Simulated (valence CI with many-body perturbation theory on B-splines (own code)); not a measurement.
# E1 line list for At LXX

Method: configuration interaction combined with many-body perturbation theory (CI+MBPT): six valence electrons over a frozen Dirac-Fock core [Ne], a basis of 9 s, 9 p, 8 d, 6 f, 3 g, 1 h functions for each j, with the one-electron correlation potential Σ1 (screened to all orders), the two-electron term Σ2, the three-electron term Σ3, Breit, model QED; selected single and double excitations, second order for the rest, scaled by the run's own slope (own B-spline code, finite nucleus).

The last digits are not significant, and no measured levels were compared; by estimate large intervals hold to a few tenths of a per cent, small ones and those within an open d or f shell to about a per cent. Among the levels kept, up to 1100 cm⁻¹ of a level comes from second order outside the variational space, and about a tenth of that is noise between levels of different J, which matters for small intervals.

Lines 51 to 100 of 141 in falling wavelength, among levels below 1166.8 eV, chosen from the strongest by gf and those to the six lowest levels. Wavelengths and rates use the calculated energies. Electric multipoles are in the length gauge with retardation, E1 and E2 with the static RPA response of the core. Weak lines are less certain than strong ones. Lines between different terms over intervals too small for the method are left out, as are lines whose strength nearly cancels. The highest levels of a list are the least certain.

Levels are named by their leading jj configuration (3d3/2^4 stands for four electrons in 3d with j = 3/2), which in mixed levels can hold well under half, so a name can repeat and another be missing. Letters in brackets count levels of one name in rising energy.

| λ vac (Å) | Upper | Lower | A (s⁻¹) | log gf | Branch % |
| --- | --- | --- | --- | --- | --- |
| 36.61 | (3s^2 3p1/2 3p3/2^2 3d3/2) J=1 [b] | (3s^2 3p1/2 3p3/2^3) J=1 | 8.59e+09 | -2.29 | 0.1 |
| 36.34 | (3s 3p1/2^2 3p3/2^3) J=2 | (3s^2 3p1/2^2 3d3/2^2) J=2 | 5.66e+07 | -4.25 | 0.0 |
| 36.18 | (3s^2 3p1/2 3p3/2^2 3d3/2) J=1 [c] | (3s^2 3p1/2 3p3/2^3) J=2 | 3.20e+09 | -2.72 | 0.0 |
| 34.93 | (3s^2 3p1/2 3p3/2^2 3d3/2) J=1 [a] | (3s^2 3p1/2^2 3d3/2^2) J=0 | 1.29e+08 | -4.15 | 0.0 |
| 34.83 | (3s^2 3p1/2 3p3/2^2 3d5/2) J=3 [a] | (3s^2 3p1/2^2 3d3/2 3d5/2) J=2 | 5.23e+07 | -4.18 | 0.4 |
| 33.93 | (3s^2 3p1/2 3p3/2^2 3d5/2) J=4 [b] | (3s^2 3p1/2^2 3d3/2 3d5/2) J=4 | 1.87e+08 | -3.54 | 12.7 |
| 33.62 | (3s^2 3p1/2 3p3/2^2 3d5/2) J=5 | (3s^2 3p1/2^2 3d3/2 3d5/2) J=4 | 6.88e+08 | -2.89 | 53.0 |
| 33.60 | (3s^2 3p1/2 3p3/2^2 3d5/2) J=4 [a] | (3s^2 3p1/2^2 3d3/2 3d5/2) J=3 | 1.66e+07 | -4.60 | 0.6 |
| 33.59 | (3s^2 3p1/2 3p3/2^2 3d5/2) J=3 [a] | (3s^2 3p1/2^2 3d3/2 3d5/2) J=3 | 7.10e+07 | -4.08 | 0.6 |
| 33.55 | (3s^2 3p1/2 3p3/2^2 3d5/2) J=1 [a] | (3s^2 3p1/2^2 3d3/2 3d5/2) J=1 | 1.50e+08 | -4.12 | 0.1 |
| 33.31 | (3s^2 3p1/2 3p3/2^2 3d5/2) J=0 | (3s^2 3p1/2^2 3d3/2 3d5/2) J=1 | 7.54e+08 | -3.90 | 0.3 |
| 32.97 | (3s^2 3p1/2 3p3/2^2 3d5/2) J=1 [a] | (3s^2 3p1/2^2 3d3/2 3d5/2) J=2 | 7.98e+07 | -4.41 | 0.0 |
| 32.62 | (3s^2 3p1/2 3p3/2^2 3d3/2) J=2 [a] | (3s^2 3p1/2^2 3d3/2^2) J=2 | 9.95e+07 | -4.10 | 0.8 |
| 32.30 | (3s^2 3p1/2 3p3/2^2 3d5/2) J=4 [b] | (3s^2 3p1/2^2 3d3/2 3d5/2) J=3 | 6.02e+08 | -3.07 | 40.8 |
| 31.84 | (3s^2 3p1/2 3p3/2^2 3d3/2) J=3 [a] | (3s^2 3p1/2^2 3d3/2^2) J=2 | 5.93e+08 | -3.20 | 0.4 |
| 31.77 | (3s^2 3p1/2 3p3/2^2 3d5/2) J=2 [a] | (3s^2 3p1/2^2 3d3/2 3d5/2) J=1 | 3.30e+07 | -4.60 | 0.1 |
| 31.51 | (3s^2 3p1/2 3p3/2^3) J=1 | (3s^2 3p1/2^2 3p3/2 3d3/2) J=0 | 1.59e+08 | -4.15 | 4.1 |
| 31.50 | (3s^2 3p1/2 3p3/2^3) J=1 | (3s^2 3p1/2^2 3p3/2 3d3/2) J=1 | 2.36e+08 | -3.98 | 6.1 |
| 31.04 | (3s^2 3p1/2 3p3/2^2 3d5/2) J=3 [b] | (3s^2 3p1/2^2 3d3/2 3d5/2) J=4 | 4.01e+07 | -4.39 | 1.0 |
| 30.84 | (3s^2 3p1/2 3p3/2^2 3d5/2) J=2 [b] | (3s^2 3p1/2^2 3d3/2 3d5/2) J=1 | 6.63e+07 | -4.33 | 0.0 |
| 30.66 | (3s^2 3p1/2 3p3/2^3) J=1 | (3s^2 3p1/2^2 3p3/2 3d3/2) J=2 | 4.33e+06 | -5.74 | 0.1 |
| 30.66 | (3s^2 3p1/2 3p3/2^3) J=2 | (3s^2 3p1/2^2 3p3/2 3d3/2) J=3 | 6.85e+06 | -5.32 | 0.2 |
| 30.65 | (3s^2 3p1/2 3p3/2^3) J=2 | (3s^2 3p1/2^2 3p3/2 3d3/2) J=1 | 1.17e+09 | -3.09 | 30.8 |
| 30.64 | (3s^2 3p1/2 3p3/2^2 3d5/2) J=3 [b] | (3s^2 3p1/2^2 3d3/2 3d5/2) J=2 | 1.36e+08 | -3.87 | 3.5 |
| 30.60 | (3s^2 3p1/2 3p3/2^2 3d5/2) J=1 [b] | (3s^2 3p1/2^2 3d3/2 3d5/2) J=1 | 4.30e+08 | -3.74 | 0.0 |
| 30.35 | (3s^2 3p1/2 3p3/2^2 3d5/2) J=2 [b] | (3s^2 3p1/2^2 3d3/2 3d5/2) J=2 | 8.17e+07 | -4.25 | 0.0 |
| 30.18 | (3s^2 3p1/2 3p3/2^2 3d5/2) J=3 [a] | (3s^2 3p1/2 3p3/2^3) J=2 | 1.81e+09 | -2.76 | 15.2 |
| 30.12 | (3s^2 3p1/2 3p3/2^2 3d5/2) J=1 [b] | (3s^2 3p1/2^2 3d3/2 3d5/2) J=2 | 2.06e+08 | -4.08 | 0.0 |
| 29.86 | (3s^2 3p1/2 3p3/2^3) J=2 | (3s^2 3p1/2^2 3p3/2 3d3/2) J=2 | 8.87e+08 | -3.23 | 23.4 |
| 29.67 | (3s^2 3p1/2 3p3/2^2 3d5/2) J=3 [b] | (3s^2 3p1/2^2 3d3/2 3d5/2) J=3 | 4.62e+07 | -4.37 | 1.2 |
| 29.56 | (3s^2 3p1/2 3p3/2^2 3d3/2) J=1 [b] | (3s^2 3p1/2^2 3d3/2^2) J=0 | 7.14e+08 | -3.55 | 0.0 |
| 29.40 | (3s^2 3p1/2 3p3/2^2 3d5/2) J=2 [b] | (3s^2 3p1/2^2 3d3/2 3d5/2) J=3 | 4.19e+07 | -4.57 | 0.0 |
| 28.78 | (3s^2 3p1/2 3p3/2^2 3d5/2) J=1 [a] | (3s^2 3p1/2 3p3/2^3) J=2 | 1.37e+11 | -1.29 | 54.2 |
| 28.74 | (3s^2 3p1/2 3p3/2^2 3d3/2) J=3 [b] | (3s^2 3p1/2^2 3d3/2^2) J=2 | 9.37e+08 | -3.09 | 0.0 |
| 28.18 | (3s^2 3p1/2^2 3d5/2^2) J=2 | (3s^2 3p1/2^2 3p3/2 3d5/2) J=1 | 2.88e+11 | -0.77 | 23.4 |
| 28.08 | (3s^2 3p1/2 3p3/2^2 3d3/2) J=2 [c] | (3s^2 3p1/2^2 3d3/2^2) J=2 | 5.07e+08 | -3.52 | 0.0 |
| 28.07 | (3s^2 3p1/2 3p3/2^2 3d5/2) J=1 [a] | (3s^2 3p1/2 3p3/2^3) J=1 | 8.90e+10 | -1.50 | 35.2 |
| 28.02 | (3s^2 3p1/2^2 3d5/2^2) J=4 | (3s^2 3p1/2^2 3p3/2 3d5/2) J=3 | 7.77e+11 | -0.08 | 72.4 |
| 27.90 | (3s^2 3p1/2 3p3/2^2 3d5/2) J=0 | (3s^2 3p1/2 3p3/2^3) J=1 | 2.20e+11 | -1.59 | 99.4 |
| 27.80 | (3s^2 3p1/2^2 3d3/2 3d5/2) J=3 | (3s^2 3p1/2^2 3p3/2 3d3/2) J=3 | 8.52e+10 | -1.16 | 15.4 |
| 27.67 | (3s^2 3p1/2^2 3p3/2 3d5/2) J=2 | (3s^2 3p1/2^2 3p3/2^2) J=2 | 3.41e+11 | -0.71 | 100.0 |
| 27.58 | (3s^2 3p1/2 3p3/2^2 3d3/2) J=1 [b] | (3s^2 3p1/2^2 3d3/2^2) J=2 | 1.71e+08 | -4.23 | 0.0 |
| 27.46 | (3s^2 3p1/2 3p3/2^2 3d5/2) J=2 [a] | (3s^2 3p1/2 3p3/2^3) J=2 | 9.74e+09 | -2.26 | 21.4 |
| 27.31 | (3s^2 3p1/2^2 3d5/2^2) J=2 | (3s^2 3p1/2^2 3p3/2 3d5/2) J=3 | 1.55e+11 | -1.06 | 12.6 |
| 27.14 | (3s^2 3p1/2^2 3d3/2 3d5/2) J=3 | (3s^2 3p1/2^2 3p3/2 3d3/2) J=2 | 4.44e+11 | -0.46 | 80.1 |
| 27.00 | (3s^2 3p1/2^2 3d3/2 3d5/2) J=2 | (3s^2 3p1/2^2 3p3/2 3d3/2) J=3 | 2.60e+10 | -1.85 | 4.2 |
| 26.99 | (3s^2 3p1/2^2 3d3/2 3d5/2) J=2 | (3s^2 3p1/2^2 3p3/2 3d3/2) J=1 | 3.47e+11 | -0.72 | 56.5 |
| 26.98 | (3s^2 3p1/2 3p3/2^2 3d5/2) J=3 [b] | (3s^2 3p1/2 3p3/2^3) J=2 | 2.10e+09 | -2.79 | 53.8 |
| 26.97 | (3s^2 3p1/2^2 3p3/2 3d5/2) J=1 | (3s^2 3p1/2^2 3p3/2^2) J=0 | 5.77e+11 | -0.72 | 86.9 |
| 26.81 | (3s^2 3p1/2 3p3/2^2 3d5/2) J=2 [a] | (3s^2 3p1/2 3p3/2^3) J=1 | 3.32e+10 | -1.75 | 73.0 |

(1) How does gf follow from A for the line at 31.84 Å?

Answers

(1) gf = 1.4992 × (2J+1)_upper × A / σ², with σ = 3140742 cm⁻¹ and 2J+1 = 7: gf = 0.000631.

The run behind this needed 9.4 min of wall time on one thread of Intel Xeon at 2.3 GHz. The host was shared with other jobs, which can slow a run.
